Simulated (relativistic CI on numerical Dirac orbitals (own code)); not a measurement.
**Fl96+: sensitivity of the levels to the model**

Base calculation: Dirac-Coulomb-Breit CI, KLI orbitals optimised for each configuration, model QED (radiative potential, 1s self-energy scaled to tabulated hydrogen-like ionisation energies up to Z = 110 and extrapolated), unscaled Slater integrals.

Configuration list (outside the closed core [Ne]): 3s²3p⁶, 3s²3p⁵3d, 3s3p⁶3d, 3s²3p⁵4s, 3s²3p⁵4p, 3s²3p⁵4d, 3s²3p⁵4f, 3s3p⁶4s, 3s3p⁶4p, 3s²3p⁵5s, 3p⁶3d4p, 3s3p⁶4d, 3s²3p⁵5p, 3s3p⁶4f, 3s²3p⁵5d, 3s²3p⁵5f, 3s²3p⁵5g, 3s²3p⁵6s, 3s²3p⁵6p, 3s3p⁶5s, 3s²3p⁵6d, 3s3p⁶5p, 3p⁶3d², 3p⁵3d³, 3p⁵3d²4s, 3p⁵3d²4p, 3p⁵3d²4d, 3p⁵3d²4f, 3p⁶3d4s, 3p⁵3d4s², 3p⁵3d4s4p, 3p⁵3d4s4d, 3p⁵3d4s4f. Double excitations out of closed p, d and f shells are left out; levels of such configurations are missing from the list, as are those of other unlisted configurations, and high levels can miss mixing partners. These lack a partner that the ground configuration has and come out too high: 3s²3p⁵5s, 3s²3p⁵5p, 3s²3p⁵5d, 3s²3p⁵5f, 3s²3p⁵5g.

Variants: (1) valence Slater integrals scaled by 0.9; (2) Breit term removed. Shifts of the energy above 3s²3p⁶ ¹S0, in eV, for the lowest level and the first level of each name with at least 55 % of one term (blank where a level changes its place among those of its configuration and J or its character, or is not in the variant):

| Level | Base | Δ(1) | Δ(2) |
| --- | --- | --- | --- |
| 3s²3p⁶ ¹S0 | 0.00 | 0.00 | 0.00 |
| 3s²3p⁵3d ³P°0 | 423.29 | +3.79 | +1.06 |
| 3s²3p⁵3d ³P°1 | 445.26 | +1.53 | +3.38 |
| 3s²3p⁵3d ³F°4 | 1005.91 | +1.35 | +16.12 |
| 3s²3p⁵3d ³D°3 | 1035.74 | -1.38 | +13.53 |
| 3s²3p⁵3d ¹P°1 | 1086.55 | -6.43 | +12.86 |
| 3s²3p⁵3d ³F°2 | 3682.70 | +1.86 | +37.86 |
| 3s3p⁶3d ³D1 | 4112.88 | +1.13 | +12.90 |
| 3s3p⁶3d ³D2 | 4126.90 | -0.40 | +14.81 |
| 3s3p⁶3d ³D3 | 4685.18 | +1.16 | +24.48 |
| 3s3p⁶3d ¹D2 | 4713.00 | -1.51 | +22.66 |
| 3s²3p⁵4s ³P°2 | 5883.79 | +0.27 | +11.80 |
| 3s²3p⁵4s ¹P°1 | 5891.77 | -0.56 | +12.13 |
| 3s²3p⁵4p ³D3 | 7313.91 | +0.31 | +15.87 |

At this charge energies of transitions that change n are usually good to better than 1 %, and those within a shell (Δn = 0) to a few per cent.

Ionisation energy from the two ground configurations alone: base 16151.9 eV; Breit term removed 16179 eV.

LS names give the leading component of a level, which can be under half, so a name can repeat, a term be missing and a line seem to break the LS rules.

Cost: 3 timed runs behind this needed 1.4 to 5 s of wall time each, on one thread of Arm Neoverse V1. The hosts were shared with other jobs, which can slow a run.
